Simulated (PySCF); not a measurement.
Isomers of C7H9PS, one conformer each; single-point electronic energies without zero-point terms and without any empirical dispersion term.

All values: PBE0/pcSseg-1 (PySCF, non-relativistic), each on one gas-phase PBE0-D3(BJ)/def2-SVP geometry that isn't relaxed in the solvent. The solvent is an IEF-PCM continuum (Bondi radii, 1.10 Å for H, scaled by 1.2). Only the electrostatic response of the medium enters.

| isomer | relative energy, gas (kJ/mol) | dipole (D) |
| --- | --- | --- |
| `CSc1ccc(C)cp1` | 0.0 | 0.95 |
| `C#CCP1(=S)CC=CC1` | 127.2 | 4.35 |

**Question.** How do the relative energies look in chloroform (ε = 4.711)?

**Answer.** 
```tsv
isomer	relative energy, solvent (kJ/mol)	E(solvent) − E(gas) (kJ/mol)	dipole in solvent (D)
`CSc1ccc(C)cp1`	0.0	-13.6	1.30
`C#CCP1(=S)CC=CC1`	111.9	-28.9	5.52
```

The order is unchanged. Conformers: `[CH3:1][S:2][c:3]1[cH:4][cH:5][c:6]([CH3:7])[cH:8][p:9]1` with C1–S2–C3–C4 180°; `[CH:1]#[C:2][CH2:3][P:4]1(=[S:5])[CH2:6][CH:7]=[CH:8][CH2:9]1` with C2–C3–P4–S5 180°. `C#CCP1(=S)CC=CC1` gains most from the continuum, and it has the largest gas-phase dipole. The gains span 15.3 kJ/mol, the gas-phase energies 127.2 kJ/mol.

Run times: 4 timed runs behind this (PBE0/pcSseg-1 NMR shielding; inputs of 18 atoms) took 41 to 74 s of wall time each, on one thread of Arm Neoverse N1 or Arm Neoverse V1. The hosts were shared with other jobs.
